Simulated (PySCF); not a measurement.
Method used: PBE0/pcSseg-1 in PySCF (dipole) on a GFN2-xTB geometry, gas phase. One conformer each; commonest isotopes, rigid rotors.

Species:
1. `[CH3:1][SiH2:2][NH:3][C:4]([CH3:5])=[O:6]` with C1–Si2–N3–C4 -67°, Si2–N3–C4–C5 180°
2. `[CH:1]#[C:2][C@@H:3]1[CH2:4][Si@@H:5]([NH2:6])[CH2:7][C@@H:8]1[CH3:9]` with C4–Si5–N6–H 162° and -63°, C2–C3–C4–Si5 -160°, C3–C4–Si5–N6 -102°, C4–Si5–C7–C8 17°, Si5–C7–C8–C9 82°
3. `CC(C)(C)C1=CP=CO1`
4. `[CH3:1][c:2]1[o:3][c:4]([C:5]([F:6])([F:7])[F:8])[p:9][c:10]1[CH:11]=[O:12]` with P9–C10–C11–O12 180°

Rotational constants (MHz) and dipole components (D):

```tsv
set	A	B	C	μa	μb	μc
P	2503	947.1	791.4	1.83	0.01	0.11
Q	5746	1714	1531	0.51	2.60	1.78
R	1839	490.9	416.4	0.78	0.51	0.02
S	2868	937.2	835.3	1.86	0.16	0.01
```

Match each set to its species.

P = 2, Q = 1, R = 4, S = 3.

- 1 (set Q): mass 103.0 u, 6 heavy atoms, longest extent 6.5 Å, C1, near-prolate asymmetric top, Ia, Ib, Ic = 88.0, 294.8, 330.1 u·Å².
- 2 (set P): mass 139.1 u, 9 heavy atoms, longest extent 8.1 Å, C1, asymmetric top, Ia, Ib, Ic = 201.9, 533.6, 638.6 u·Å².
- 3 (set S): mass 142.1 u, 9 heavy atoms, longest extent 6.6 Å, asymmetric top, Ia, Ib, Ic = 176.2, 539.2, 605.1 u·Å².
- 4 (set R): mass 196.0 u, 12 heavy atoms, longest extent 6.8 Å, asymmetric top, Ia, Ib, Ic = 274.9, 1029.6, 1213.8 u·Å².

Point groups hold within 0.08 Å; constants that symmetry makes equal can differ a little in the computed geometry, and forbidden dipole components can keep a residue. No structure here is proved a minimum.

Cost: 4 timed runs behind this (PBE0/pcSseg-1 NMR shielding; inputs of 15 to 22 atoms) took 29 s to 2.6 min of wall time each, on one thread of Arm Neoverse V2 or Intel Xeon at 2.5 GHz (where recorded). Some hosts were shared with other jobs, which can slow a run.
